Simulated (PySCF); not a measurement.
Cu(NH3)(SMe), CH₆CuNS (singlet state).
SMILES: `C[S][Cu]<-[NH3]`

Level of theory: PBE0-D3(BJ)/def2-SVP geometry optimisation, gas phase in PySCF.

Masses are those of the commonest isotopes; rigid-rotor values at the optimised geometry. 

(1) What are A, B and C (MHz)?

(2) What kind of rotor is it?

(3) Is it planar, by Δ = Ic − Ia − Ib?

(4) Give the other two planar moments, Paa and Pbb, and the rms extents of the mass along the axes.

(5) Give the coordinates in the principal-axis frame, origin at the centre of mass.

(6) Predict some low-J microwave lines.

Answers

(1) Ia = 37.14, Ib = 291.82, Ic = 323.03 u·Å²; 505379 MHz·u·Å²/I gives A = 13608, B = 1732, C = 1564 MHz.

(2) A near-prolate asymmetric top. Ray's parameter κ = (2B − A − C)/(A − C) = -0.972; −1 is the prolate and +1 the oblate limit.

(3) Not planar: Δ = Ic − Ia − Ib = -5.93 u·Å². For a rigid frame Δ = −2 Σ m c², so Σ m c² = 2.96 u·Å² lies off the ab plane, practically all of it from hydrogen. The atom farthest from that plane is 0.90 Å away.

(4) Paa = Σ m a² = (Ib + Ic − Ia)/2 = 288.86 and Pbb = Σ m b² = (Ia + Ic − Ib)/2 = 34.17 u·Å². With the mass M = 126.95 u, the rms extents √(P/M) along a, b and c are 1.51, 0.52, 0.15 Å.

(5) The sense of each axis is arbitrary; atoms in the order of the calculation.
```
atom  mass (u)   a (Å)   b (Å)   c (Å)
 Cu1    62.930   0.601  -0.070  -0.001
  N2    14.003   2.525   0.321   0.002
  H3     1.008   2.815   0.834   0.836
  H4     1.008   2.810   0.881  -0.804
  H5     1.008   3.082  -0.534  -0.025
  S6    31.972  -1.476  -0.575   0.001
  C7    12.000  -2.275   1.068   0.000
  H8     1.008  -2.030   1.656   0.898
  H9     1.008  -3.365   0.914  -0.009
 H10     1.008  -2.016   1.664  -0.889
```

(6) The dipole components are |μa| = 8.12 D, |μb| = 2.59 D, |μc| = 0.00 D. Intensities carry the squares of the components, which stand as 1.00 : 0.10 : 0.00 (a : b : c). Some lines, for components of 0.1 D or more:

| type | branch | J(Ka,Kc) | MHz | lower level (cm⁻¹) |
| --- | --- | --- | --- | --- |
| a | Q | 2(1,1) ← 2(1,2) | 502 | 0.720 |
| a | R | 1(0,1) ← 0(0,0) | 3296 | 0.000 |
| a | R | 2(1,2) ← 1(1,1) | 6425 | 0.506 |
| a | R | 2(0,2) ← 1(0,1) | 6591 | 0.110 |
| a | R | 2(1,1) ← 1(1,0) | 6760 | 0.512 |
| b | Q | 1(1,0) ← 1(0,1) | 12044 | 0.110 |
| b | Q | 2(1,1) ← 2(0,2) | 12213 | 0.330 |
| b | R | 1(1,1) ← 0(0,0) | 15173 | 0.000 |
| b | R | 2(1,2) ← 1(0,1) | 18302 | 0.110 |
| b | Q | 2(2,0) ← 2(1,1) | 35632 | 0.737 |
| b | Q | 2(2,1) ← 2(1,2) | 36132 | 0.720 |
| b | R | 2(2,1) ← 1(1,0) | 42390 | 0.512 |
| b | R | 2(2,0) ← 1(1,1) | 42559 | 0.506 |

PBE0-D3(BJ)/def2-SVP frequencies: not computed here. No vibrational averaging or centrifugal distortion is included, and the geometry carries the error of its method. A rigid rotor knows nothing of internal rotation, which can split or shift real lines. Quadrupole hyperfine structure (14N) is left out.

The PBE0-D3(BJ)/def2-SVP geometry optimisation behind this (10 atoms in its input) took 70 s on one thread of Intel Xeon at 2.5 GHz, with a peak memory of 0.44 GiB. The host was shared with other jobs.
